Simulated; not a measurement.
The numbers below are computed, except where a source is named.
Re V, 71 electrons, occupied as [Kr] 4d10 4f14 5s1 5p6 5d3 5f1 (not the ground configuration). Level of theory: scalar-relativistic Kohn-Sham, PBEsol, spin-polarised, spherical densities, point nucleus; open shells are filled with parallel spins first (spin-orbit coupling, left out, can overturn this in heavy ions) (a radial shooting solver on a logarithmic mesh with Libxc functionals).

Unscreened Slater integrals over Kohn-Sham orbitals (cm^-1). They are taken over the spin-up orbitals.

integral,value
"F0(5f,5f)",67388
"F2(5f,5f)",35394
"F4(5f,5f)",23262
"F6(5f,5f)",17080
"F0(5f,5d)",82755
"F2(5f,5d)",31633
"F4(5f,5d)",18061
"G1(5f,5d)",29678
"G3(5f,5d)",18129
"G5(5f,5d)",12816
"F0(5f,4f)",89228
"F2(5f,4f)",10484
"F4(5f,4f)",3939.5
"F6(5f,4f)",2387.3
"G0(5f,4f)",3359.7
"G2(5f,4f)",3472.8
"G4(5f,4f)",2528.9
"G6(5f,4f)",1915.1
"F0(5f,5p)",85392
"F2(5f,5p)",24140
"G2(5f,5p)",11148
"G4(5f,5p)",7595.0
"F0(5d,5d)",130110
"F2(5d,5d)",69287
"F4(5d,5d)",46503
"F0(5d,4f)",165120
"F2(5d,4f)",41703
"F4(5d,4f)",20116
"G1(5d,4f)",15505
"G3(5d,4f)",14099
"G5(5d,4f)",11148
"F0(5d,5p)",145290
"F2(5d,5p)",73755
"G1(5d,5p)",89011
"G3(5d,5p)",55565
"F0(4f,4f)",350050
"F2(4f,4f)",170520
"F4(4f,4f)",107840
"F6(4f,4f)",77831
"F0(4f,5p)",206480
"F2(4f,5p)",66655
"G2(4f,5p)",28308
"G4(4f,5p)",23249
"F0(5p,5p)",169330
"F2(5p,5p)",91868

Derived for the open shells (J is the average intra-shell exchange parameter used in DFT+U). 5d: Racah B = F2/49 - 5 F4/441 = 886.8 cm^-1, C = 35 F4/441 = 3691 cm^-1, C/B = 4.16, F4/F2 = 0.671, J = (F2 + F4)/14 = 8271 cm^-1. 5f: F4/F2 = 0.657, F6/F2 = 0.483, J = (286 F2 + 195 F4 + 250 F6)/6435 = 2942 cm^-1.

Cost: the run behind this needed 0.32 s of wall time on one thread (processor not recorded).
